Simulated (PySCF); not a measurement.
Order these species by their calculated properties.

Each SMILES stands for a single optimised conformer of the isolated species, non-relativistic unless stated. Electronic properties by PySCF.

The conformers computed, where there is a choice (atom-mapped SMILES and torsion angles):
- `[CH3:1][CH:2]([CH3:3])[P:4]([PH2:5])[c:6]1[cH:7][cH:8][cH:9][o:10]1`: C1–C2–P4–P5 66°, C2–P4–C6–C7 92°, H–P5–P4–C2 170°, H–P5–P4–C2 -98°
- `[CH:1]#[C:2][CH2:3][NH:4][C:5](=[O:6])[CH:7]=[CH2:8]`: C2–C3–N4–C5 -122°, C3–N4–C5–O6 -4°, N4–C5–C7–C8 179°
- `[CH3:1][Si@@:2]1([NH2:3])[SiH2:4][SiH2:5][Si@@H:6]1[NH2:7]`: H–N3–Si2–C1 45°, H–N3–Si2–C1 -177°, H–N7–Si6–Si5 65°, H–N7–Si6–Si5 -160°
- `[CH2:1]=[CH:2][C:3]([NH2:4])=[O:5]`: C1–C2–C3–N4 180°, H–N4–C3–C2 -1°, H–N4–C3–C2 180°
- `[CH:1]#[C:2][Si@H:3]([CH:4]=[CH2:5])[CH:6]([SiH3:7])[SiH3:8]`: C2–Si3–C4–C5 -23°, C2–Si3–C6–Si7 52°
- `[CH3:1][O:2][SiH2:3][SiH2:4][C:5]([CH3:6])=[C:7]([F:8])[F:9]`: C1–O2–Si3–Si4 180°, O2–Si3–Si4–C5 -177°, Si3–Si4–C5–C6 14°
- `[CH3:1][Si:2]([CH3:3])([CH3:4])[C:5]([F:6])([F:7])[Cl:8]`: C1–Si2–C5–F6 179°
- `[SiH3:1][NH:2][Si@@H:3]1[SiH2:4][CH2:5][N:6]1[SiH3:7]`: Si1–N2–Si3–Si4 48°
- `[OH:1][CH2:2][c:3]1[cH:4][cH:5][cH:6][cH:7][n:8]1`: O1–C2–C3–C4 180°, H–O1–C2–C3 0°
- `[CH3:1][CH2:2][N:3]=[C:4]=[O:5]`: C1–C2–N3–C4 -27°

(1) Rank by smallest rotational constant, highest first (GFN2-xTB).
A. `C=CC(N)=O`
B. `C[Si@@]1(N)[SiH2][SiH2][Si@@H]1N`
C. `C#CCNC(=O)C=C`
D. `CC(C)P(P)c1ccco1`

(2) Rank by HOMO–LUMO gap, highest first (PBE0/pcSseg-1 at GFN2-xTB geometries).
A. `CO[SiH2][SiH2]C(C)=C(F)F`
B. `C[Si](C)(C)C(F)(F)Cl`
C. `[Si@H](C([SiH3])[SiH3])(C=C)C#C`
D. `CC(C)P(P)c1ccco1`
E. `C[Si@@]1(N)[SiH2][SiH2][Si@@H]1N`

(3) Rank by dipole moment, highest first (PBE0/pcSseg-1 at GFN2-xTB geometries).
A. `N1CCOC=1`
B. `[SiH3]N[Si@@H]1[SiH2]CN1[SiH3]`
C. `C#C[Si@H](C=C)C([SiH3])[SiH3]`
D. `C=CC(N)=O`
E. `CC(C)P(P)c1ccco1`
F. `FC([Si](C)(C)C)(F)Cl`
G. `c1nc(CO)ccc1`
H. `[SiH2]1[Si@](N)(C)[Si@@H](N)[SiH2]1`

(4) Give the two extremes of that set in atomic units.

(5) Rank by HOMO energy, lowest first (PBE0/pcSseg-1 at GFN2-xTB geometries).
A. `CCN=C=O`
B. `[SiH3]N[Si@@H]1[SiH2]CN1[SiH3]`
C. `OCc1ccccn1`
D. `C[Si](C)(C)C(F)(F)Cl`
E. `C=CC(N)=O`
F. `C[Si@@]1([Si@@H](N)[SiH2][SiH2]1)N`
G. `CC(C)P(P)C1=CC=CO1`

## Answers

(1) A (3.060 GHz), C (0.906 GHz), B (0.761 GHz), D (0.581 GHz).

(2) B (9.13 eV), C (7.33 eV), A (6.80 eV), D (5.99 eV), E (5.18 eV).

(3) G (3.90 D), D (3.66 D), F (3.16 D), H (2.16 D), A (1.76 D), E (1.20 D), B (0.92 D), C (0.55 D).

(4) `C#C[Si@H](C=C)C([SiH3])[SiH3]`: 0.22 au; `OCc1ccccn1`: 1.54 au.

(5) D (-8.45 eV), A (-7.97 eV), E (-7.43 eV), C (-7.23 eV), B (-6.77 eV), F (-6.45 eV), G (-6.25 eV).

Run times: 11 timed runs behind this (PBE0/pcSseg-1 NMR shielding; inputs of 10 to 22 atoms) took 7.5 s to 2.7 min of wall time each (median 26 s), on one thread of various Arm Neoverse and Intel Xeon processors (where recorded). Some hosts were shared with other jobs.
